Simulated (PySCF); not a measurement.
[V(NCO)6]3-: V(III) (d2), charge -3. The structure is a PBE0-D3(BJ)/def2-SVP, IEF-PCM water geometry optimised for multiplicity 3; coordination octahedral, point group C1, metal–donor distances 2.03–2.08 Å.

Method (PySCF 2.14, density fitting): CASSCF(2,5) with orbitals averaged over all microstates of the shell, strongly contracted NEVPT2 on the averaged canonical orbitals; basis x2c-TZVPall on the metal, x2c-SVPall elsewhere; spin-free X2C; IEF-PCM water; spin-orbit coupling by state interaction with the mean-field operator over all roots.

CASSCF energies above the lowest CASSCF root:

| state | CASSCF / cm⁻¹ |
| --- | --- |
| 3T1g-like | 0 |
| 3T1g-like | 196 |
| 1T2g-like | 13306 |
| 1T2g-like | 13592 |
| 1T2g-like | 13596 |
| 1Eg-like | 13633 |
| 1Eg-like | 13967 |
| 3T2g-like | 14528 |
| 3T2g-like | 15424 |
| 3T1g-like | 27416 |
| 1A1g-like | 28130 |
| 3T1g-like | 28761 |
| 1T2g-like | 29854 |
| 1T2g-like | 30552 |
| 3A2g-like | 31766 |
| 1T1g-like | 33361 |
| 1T1g-like | 34617 |
| 1Eg-like | 47109 |
| 1Eg-like | 47266 |
| 1A1g-like | 67346 |

Problem. How does dynamic correlation (SC-NEVPT2) move these states?

Solution. 
```csv
state,NEVPT2 / cm⁻¹,shift / cm⁻¹
3T1g-like,0,0
3T1g-like,213,+17
1T2g-like,11331,-1975
1T2g-like,11588,-2005
1T2g-like,11592,-2003
1Eg-like,11509,-2124
1Eg-like,11822,-2145
3T2g-like,16960,+2433
3T2g-like,17925,+2501
3T1g-like,26690,-726
1A1g-like,24903,-3228
3T1g-like,28083,-678
1T2g-like,29946,+91
1T2g-like,30684,+132
3A2g-like,36526,+4760
1T1g-like,33327,-34
1T1g-like,34585,-33
1Eg-like,49303,+2193
1Eg-like,49536,+2270
1A1g-like,63949,-3397
```

3T1g-like (213 cm⁻¹) lies within 300 cm⁻¹ of 3T1g-like at NEVPT2 level, inside the method's error: they are parts of one split term, whose order is undecided. NEVPT2 lifts 3T2g-like from 14528 to 16960 cm⁻¹; on the d shell alone it tends to overshoot states that fill the eg-type orbitals. NEVPT2 on the d shell alone tends to put d–d bands too high for such charged or covalently bound ions.

Run time: the PySCF run behind this (19 atoms in its input) took 1.8 min (wall time) on one thread of Arm Neoverse V1, with a peak memory of 1.2 GiB. The host was shared, so the time is rough.
